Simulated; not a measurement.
Sc3+, configuration [Ne] 3s2 3p4 4p2 (not the ground configuration).

Calculated with a radial shooting solver on a logarithmic mesh with Libxc functionals: Dirac Kohn-Sham, LDA (Slater exchange, Perdew-Wang correlation), spin-unpolarised, spherical densities, finite nucleus; open shells fill j = l - 1/2 first; Fermi nuclear charge, rms radius 3.5459 fm.

Energy parts (eV):
part                      energy
total                 -20599.222
kinetic                20773.022
electron-nucleus      -48110.917
Hartree                 7699.943
exchange-correlation    -961.269

Orbitals (lengths in bohr, moments of r in powers of bohr; <r^-3> diverges for s and p1/2):
orbital  occ.  eigenvalue (eV)   <r^-3>      <r>   <1/r>     <r^2>  small-component weight
1s1/2       2        -4443.785        -  0.07319   20.73  0.007204                5.62e-03
2s1/2       2        -530.6224        -   0.3439   4.301    0.1399                9.63e-04
2p1/2       2        -449.0429        -   0.3057   4.238    0.1155                9.45e-04
2p3/2       4        -444.3957    220.4   0.3083   4.189    0.1174                9.36e-04
3s1/2       2        -103.7725        -    1.018   1.388     1.188                2.21e-04
3p1/2       2         -81.9492        -    1.063   1.291     1.315                1.97e-04
3p3/2       2         -81.3232    29.83    1.069   1.282     1.330                1.96e-04
3d3/2       0         -48.0906    2.764    1.164   1.067     1.632                1.39e-04
3d5/2       0         -48.0259    2.741    1.165   1.065     1.636                1.39e-04
4s1/2       0         -31.6533        -    2.488  0.5457     6.953                5.79e-05
4p1/2       2         -25.8330        -    2.737  0.4935     8.448                4.98e-05
4p3/2       0         -25.7158    5.593    2.748  0.4910     8.514                4.95e-05
5p1/2       0         -11.7672        -    5.283  0.2614     31.34                2.19e-05
5p3/2       0         -11.7251    2.008    5.300  0.2603     31.54                2.18e-05
4f5/2       0         -11.7181  0.04837    3.815  0.3028     16.49                1.97e-05
4f7/2       0         -11.7173  0.04834    3.815  0.3028     16.49                1.97e-05

The highest occupied level is 4p1/2 at -25.833 eV. The configuration is held as typed, so some empty levels lie below it. The electron density at the nucleus is 7220 e/bohr^3.

Time and hardware: the calculation behind this needed 0.11 s (wall time) on one thread (processor not recorded).
